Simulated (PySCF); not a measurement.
Bonds (- single, = double, # triple, : aromatic): N1-Si2, Si2-C3, C3-C4, C4-C5, C5-C6, C6-C3. N1 carries H7, H8; Si2 carries H9, H10; C3 carries H11; C4 carries H12, H13; C5 carries H14, H15; C6 carries H16, H17. H13, H14, H16 are cis to Si2 on the ring; H12, H15, H17 are trans to Si2 on the ring.

- PBE0/pcSseg-1 with gauge-including orbitals
- GFN2-xTB geometry
- run in PySCF 2.14
- isolated molecule, one averaged value for each set of equivalent atoms, one computed conformer, non-relativistic

Shifts are taken against calculated references (same method and geometry level): TMS for $^{13}$C (σ = 186.93 ppm) and $^{1}$H (σ = 31.72 ppm) and $^{29}$Si (σ = 349.16 ppm); NH3 for $^{15}$N (σ = 267.73 ppm).

```csv
atoms,nucleus,count,δ (ppm)
N1,$^{15}$N,1,?
H11,$^{1}$H,1,1.84
C5,$^{13}$C,1,21.0
H14,$^{1}$H,1,?
C4/C6,$^{13}$C,2,?
H15,$^{1}$H,1,2.06
Si2,$^{29}$Si,1,-30.4
H7/H8,$^{1}$H,2,-0.18
C3,$^{13}$C,1,17.6
H13/H16,$^{1}$H,2,?
H12/H17,$^{1}$H,2,2.41
H9/H10,$^{1}$H,2,4.80
```

Problem. Estimate the values marked ?.

Solution. 
- C4/C6: 22.4 ppm, sp3 CH2 in a ring; a saturated carbon with 2 carbon neighbours and no heteroatom attached
- H14: 2.27 ppm, hydrogen on an sp3 CH2 in a ring
- H13/H16: 1.96 ppm, hydrogen on an sp3 CH2 in a ring
- N1: 4.8 ppm, nitrogen bonded to Si, 2 H

Exchangeable OH/NH protons stand at their gas-phase positions; hydrogen bonding in a real sample shifts them, mostly to higher δ. Shifts are as computed. Against solution values, carbons near 30 ppm lie about +3 ppm off and those near 130 ppm about +5 ppm. Of 1211 compounds with measured shifts, 218 miss one by over three times the rms of a fit or turn the order of signals round; such compounds aren't used in these exercises. Experimental scales use liquid or dissolved standards, which lie at an offset from isolated NH3 (liquid NH3: subtract about 20 ppm).

Timing: the PBE0/pcSseg-1 NMR shielding run behind this (17 atoms in its input) took 16 s (wall time) on one thread (processor not recorded).
